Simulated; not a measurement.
Ionisation ladder of curium, from Cm I to Cm XII. Each ion is in the ground configuration listed by NIST, and IE = E(next ion) - E(this ion). Calculated with a radial shooting solver on a logarithmic mesh with Libxc functionals: Dirac Kohn-Sham, PBE, spin-unpolarised, spherical densities, finite nucleus; open shells fill j = l - 1/2 first; Fermi nuclear charge, rms radius 5.8153 fm.

| species | configuration | E (hartree) | IE, Delta-SCF (eV) | IE, NIST (eV) | kind | error (eV) |
|---|---|---|---|---|---|---|
| Cm I | [Rn] 5f7 6d1 7s2 | -31339.5111 | 5.531 | 5.992 | exp. | -0.461 |
| Cm II | [Rn] 5f7 7s2 | -31339.3078 | 10.854 | 12.4 | semi-emp. | -1.546 |
| Cm III | [Rn] 5f8 | -31338.9090 | 22.530 | 20.1 | semi-emp. | +2.430 |
| Cm IV | [Rn] 5f7 | -31338.0810 | 37.034 | 37.7 | semi-emp. | -0.666 |
| Cm V | [Rn] 5f6 | -31336.7200 | 54.598 | 51 | theory | +3.598 |
| Cm VI | [Rn] 5f5 | -31334.7136 | 71.955 | 69 | theory | +2.855 |
| Cm VII | [Rn] 5f4 | -31332.0693 | 103.20 | 97 | theory | +6.2 |
| Cm VIII | [Hg] 5f5 6p4 | -31328.2768 | 108.46 | 112 | theory | -3.5 |
| Cm IX | [Hg] 5f5 6p3 | -31324.2911 | 122.83 | 128 | theory | -5.2 |
| Cm X | [Hg] 5f5 6p2 | -31319.7772 | 135.80 | 144 | theory | -8.2 |
| Cm XI | [Hg] 5f4 6p2 | -31314.7867 | 156.71 | 167 | theory | -10.3 |
| Cm XII | [Hg] 5f3 6p2 | -31309.0277 | 178.42 | 190 | theory | -11.6 |

Reference values: NIST Atomic Spectra Database (exp. = measured, semi-emp. = semi-empirical, theory = theoretical value adopted there). Errors are taken from the NIST values before rounding. The ionisation energy per charge of the ion left behind rises most, in proportion, at Cm III ([Rn] 5f8), from 5.427 to 7.510 eV. Against the entries that are not theoretical the mean signed error is -2.5 % and the largest -12.5 %. Spin polarisation and multiplet splitting are left out, so open shells lie too high by an amount that depends on their filling.

Beside tabulated values, note that spin-unpolarised runs miss the spin-polarisation part of the exchange energy of open shells.

Timing: 13 timed runs behind this took 0.24 to 5.1 s of wall time each (median 0.24 s), on one thread (processor not recorded).
